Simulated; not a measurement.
`B[SiH2]CCl` and `B[SiH2]CBr` differ in one element.

PBE0-D4/def2-TZVP geometries, multiplicity 1. Each molecule was computed in one conformer, which needn't be the lowest.

Scalar relativity is left out up to krypton.

| property | `B[SiH2]CCl` |
| --- | --- |
| HOMO energy (ωB97M-V/def2-TZVPP) / eV | -9.92 |
| HOMO–LUMO gap (PBE/def2-TZVPP) / eV | 4.60 |
| LUMO energy (PBE0/def2-TZVPP) / eV | -0.97 |
| HOMO–LUMO gap (ωB97M-V/def2-TZVPP) / eV | 10.82 |
| LUMO energy (B3LYP/def2-TZVPP) / eV | -1.16 |
| HOMO energy (PBE0/def2-TZVPP) / eV | -7.75 |

(1) What does the change do to each property? (An estimate is asked.)

## Answers

(1) The program gave:
| property | `B[SiH2]CBr` | shift |
| --- | --- | --- |
| HOMO energy (ωB97M-V/def2-TZVPP) / eV | -9.79 | 0.13 |
| HOMO–LUMO gap (PBE/def2-TZVPP) / eV | 2.73 | -1.87 |
| LUMO energy (PBE0/def2-TZVPP) / eV | -2.63 | -1.66 |
| HOMO–LUMO gap (ωB97M-V/def2-TZVPP) / eV | 9.12 | -1.70 |
| LUMO energy (B3LYP/def2-TZVPP) / eV | -2.83 | -1.67 |
| HOMO energy (PBE0/def2-TZVPP) / eV | -7.60 | 0.15 |

With PBE0 the HOMO rises by 0.15 eV and the LUMO falls by 1.66 eV, so the gap narrows by about 1.81 eV. PBE moves the HOMO by 0.18 eV and ωB97M-V by 0.13 eV.

B3LYP here is the variant with VWN-RPA as its local correlation; programs differ in this.

Spin–orbit coupling is left out; it splits and shifts lone-pair levels of the heavy atoms by tenths of an eV.

Positive LUMOs are unbound, so they and the gaps depend on the basis.

Wall-clock times of runs on species here (10 atoms): PBE0-D4/def2-TZVPP single point (2 runs), 3.2 to 4.1 s each on 2 to 4 threads; wB97M-V/def2-TZVPP single point (2 runs), 12 to 17 s each on 2 to 4 threads; PBE0-D4/def2-TZVP relaxation (2 runs), 28 to 49 s each on 2 to 4 threads; PBE0-D4/def2-TZVP vibrational analysis, 2.9 min on 2 threads. The processor was Arm Neoverse V2. The hosts were shared, so the times are rough. The program was a development build.
